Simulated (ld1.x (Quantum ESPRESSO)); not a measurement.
Pseudopotential generation for thulium (Tm): ultrasoft, PBEsol, scalar-relativistic.

* Element: Tm (Z = 69)
* Generator: ld1.x (Quantum ESPRESSO) 7.5
* Type: ultrasoft
* Functional: PBEsol
* Relativity: scalar-relativistic
* Frozen core: [Kr] 4d10
* Valence charge: 23
* Reference configuration: 4f12 5s2 5p6 5d1 6s2 6p0
* Partial waves: 5s (bound): rcut 1.90, rcutus 2.30 bohr; 6s (bound): rcut 1.90, rcutus 2.30 bohr; 5p (bound): rcut 2.30, rcutus 2.55 bohr; 6p (bound, empty): rcut 2.30, rcutus 2.55 bohr; 5d (bound): rcut 2.50, rcutus 2.90 bohr; 5d channel at 0.75 Ry: rcut 2.50, rcutus 2.90 bohr; 4f (bound): rcut 0.65, rcutus 0.85 bohr; 4f channel at 0.15 Ry: rcut 0.65, rcutus 0.85 bohr
* Local potential: all-electron potential smoothed inside 2.25 bohr (lloc = -2)
* Core correction: Bessel-smoothed model core inside 0.60 bohr
* Augmentation charge: PSQ, radius 0.55 bohr

All-electron outer shells of the reference configuration (PBEsol, scalar-relativistic, ld1.x):

```
shell  level (eV)  outermost node (bohr)  outermost maximum (bohr)
   4p     -333.55                   0.26                      0.49
   4d     -178.84                   0.24                      0.50
   5s      -57.69                   0.59                      1.08
   5p      -30.40                   0.63                      1.24
   4f       -9.60                      –                      0.49
   6s       -4.51                   1.46                      3.13
   5d       -1.99                   0.71                      1.87
   6p       -1.31                   1.78                      4.33
```

Problem. Does this generation succeed?

Solution. No. ld1.x (Quantum ESPRESSO) 7.5 stopped with "chargeps: negative rho": the spherical valence density built from the smooth waves and the augmentation charge turned negative at some radius.

The run behind this lasted 0.14 s of wall time on one thread (processor not recorded).
